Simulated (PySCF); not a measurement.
What settings do to a single point of Bi(CN)3

The sound run of Bi(CN)3 (singlet) uses PySCF 2.14.0, RKS r2SCAN, Bi def2-SVP with ECP60, C def2-SVP, N def2-SVP; non-relativistic Hamiltonian with scalar-relativistic core potentials where named; density fitting; no spin-orbit coupling, grid (50, 194), threshold 1e-8 Eh and 55 cycles, at the relaxed geometry:

```xyz
7

Bi    0.0000    0.0000    0.7121
C     1.8617    0.0000   -0.5228
N     2.9006    0.0000   -1.0525
C    -0.9309    1.6123   -0.5228
N    -1.4503    2.5120   -1.0525
C    -0.9309   -1.6123   -0.5228
N    -1.4503   -2.5120   -1.0525
```

There Bi1 has a Mulliken charge of 1.07 e and the dipole about the centre of mass is 6.43 D. Each run below changes one thing and starts from free metal ions and neutral atoms unless it says otherwise; with 55 cycles, smearing, a level shift and second-order steps follow where DIIS fails, and their cycles count. Energy shifts count from the sound run.

```csv
change,outcome,cycles,energy shift (eV),largest force component (eV/Å),charge on Bi1 (e),dipole about the centre of mass (D)
all coordinates × 1.12,converged,10,3.54,9.35,1.18,7.85
"start from the bare core Hamiltonian, limit 94 cycles",converged,14,0.0000,0.00,1.06,6.43
"grid (30, 86)",converged,9,0.0748,0.07,1.07,6.43
threshold 0.0001,converged,6,0.0001,0.01,1.07,6.44
```

**Question.** How does the run with this change end: cycle limit 3?

**Answer.** outcome not converged, cycles 3.

Forces carry noise of the integration grid, about 0.01 to 0.03 eV/Å.

No frequency check is given that shows the relaxed geometry to be a minimum.

Time and hardware: 7 timed runs behind this (inputs of 7 atoms; 1 unconverged or failed) lasted 1.3 to 43 s of wall time each (median 4.7 s), on 2 threads of Arm Neoverse V2. The hosts were shared with other jobs.
